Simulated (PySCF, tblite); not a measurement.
Isomers of C5H13NO2Si2, one GFN2-xTB conformer each. Single-point energies are computed at PBE0/pcSseg-1 (PySCF, gas phase, no added dispersion term), electronic only.

Question: Rank them by PBE0/pcSseg-1 energy, lowest first (kcal/mol).
A. `[CH3:1][NH:2][C:3](=[O:4])[CH2:5]/[CH:6]=[CH:7]/[SiH2:8][O:9][SiH3:10]` with C1–N2–C3–O4 -2°, N2–C3–C5–C6 -26°, C3–C5–C6–C7 115°, C6–C7–Si8–O9 17°, C7–Si8–O9–Si10 7°
B. `[CH3:1][N:2]([CH3:3])[C:4](=[O:5])[Si@H:6]1[CH2:7][CH2:8][SiH2:9][O:10]1` with C1–N2–C4–O5 1°, N2–C4–Si6–C7 -155°, C4–Si6–C7–C8 147°, Si6–C7–C8–Si9 -31°, C7–C8–Si9–O10 22°, C8–Si9–O10–Si6 -3°

Answer: B (0.0), A (19.4).

As drawn, the higher has an N–H bond and a C=C bond outside aromatic rings, which the lower lacks. GFN2-xTB itself gives, in the same order: 0.0, 1.2. Both levels put the same isomer lowest.

Q: Which frontier levels, dipoles and rotational constants go with these structures?

A: 
| SMILES | HOMO (eV, PBE0/pcSseg-1) | LUMO (eV) | dipole (D) | A, B, C (MHz) |
| --- | --- | --- | --- | --- |
| CN(C)C(=O)[Si@H]1CC[SiH2]O1 | -6.80 | -0.17 | 2.23 | 1998, 591.6, 492.5 |
| CNC(=O)C/C=C/[SiH2]O[SiH3] | -7.17 | -0.71 | 2.96 | 1361, 467.2, 393.9 |

Q: What happens when harmonic zero-point energies from GFN2-xTB frequencies are added?

A: 
```tsv
SMILES	ZPE (kcal/mol)	electronic (kcal/mol)	with ZPE (kcal/mol)
CN(C)C(=O)[Si@H]1CC[SiH2]O1	109.6	0.0	0.0
CNC(=O)C/C=C/[SiH2]O[SiH3]	104.7	19.4	14.5
```

The zero-point energies span 4.9 kcal/mol. The order is unchanged.

Q: As an exercise, what shares would exp(−E/RT) give at 2000 K from these electronic energies alone (no entropy, no degeneracies)?

A: RT = 3.974 kcal/mol: CN(C)C(=O)[Si@H]1CC[SiH2]O1 99.2 %, CNC(=O)C/C=C/[SiH2]O[SiH3] 0.8 %.

Wall times with 23 atoms in the input, where recorded: PBE0/pcSseg-1 NMR shielding in PySCF (2 runs), 45 s to 2 min each. They ran on one thread of Arm Neoverse N1 (where recorded). The times give a sense of scale. Some hosts were shared, so the times are rough.
